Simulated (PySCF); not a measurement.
Isomers of C6H12BCl. Method used: PBE0-D3(BJ)/def2-SVP geometry optimisation, gas phase (PySCF). Energies are electronic, without zero-point or thermal terms, for one conformer each. No frequencies were run at this level. Point groups hold within 0.08 Å.

Question: Order them by energy at this level, lowest first, and give relative energies in kcal/mol.
A. `[Cl:1][CH2:2][C@H:3]1[CH2:4][BH:5][CH2:6][CH2:7][CH2:8]1` with Cl1–C2–C3–C4 61°, C2–C3–C4–B5 163°, C3–C4–B5–C6 -19°, C4–B5–C6–C7 18°, B5–C6–C7–C8 -38°
B. `[Cl:1][CH2:2][C@H:3]1[BH:4][CH2:5][CH2:6][CH2:7][CH2:8]1` with Cl1–C2–C3–B4 166°, C2–C3–B4–C5 160°, C3–B4–C5–C6 -24°, B4–C5–C6–C7 40°, C5–C6–C7–C8 -59°

Answer: A (0.0), B (1.1).

Neighbours under 2.5 kcal/mol apart (ClC[C@H]1CBCCC1 and ClC[C@H]1BCCCC1) can change places with a better method, another conformer or zero-point energy.

| SMILES | E (Eh) | E rel (kcal/mol) | dipole (D) | point group | A, B, C (MHz) |
| --- | --- | --- | --- | --- | --- |
| ClC[C@H]1CBCCC1 | -720.13293 | 0.0 | 2.21 | C1 | 3858, 875.7, 752.4 |
| ClC[C@H]1BCCCC1 | -720.13112 | 1.1 | 2.12 | C1 | 3861, 861.5, 737.9 |

Q: How do the relative energies change in single points at PBE0/pcSseg-1 (no added dispersion term) on the same geometries?

A: 
| SMILES | PBE0-D3(BJ)/def2-SVP (kcal/mol) | PBE0/pcSseg-1 (kcal/mol) | shift |
| --- | --- | --- | --- |
| ClC[C@H]1CBCCC1 | 0.0 | 0.0 | 0.0 |
| ClC[C@H]1BCCCC1 | 1.1 | 1.1 | 0.0 |

Each column counts from its own lowest isomer. The order is unchanged; the largest shift is 0.0 kcal/mol.

Q: As an exercise, what shares would exp(−E/RT) give at 2000 K from these electronic energies alone (no entropy, no degeneracies)?

A: RT = 3.974 kcal/mol: ClC[C@H]1CBCCC1 57.1 %, ClC[C@H]1BCCCC1 42.9 %.

Wall times with 20 atoms in the input: PBE0/pcSseg-1 NMR shielding (2 runs), 64 s to 2.2 min each; PBE0-D3(BJ)/def2-SVP geometry optimisation (2 runs), 3.5 to 4.6 min each. They ran on one thread of Arm Neoverse N1 or Intel Xeon at 2.5 GHz. The times give a sense of scale, and aren't a controlled comparison. The hosts were shared, so the times are rough.
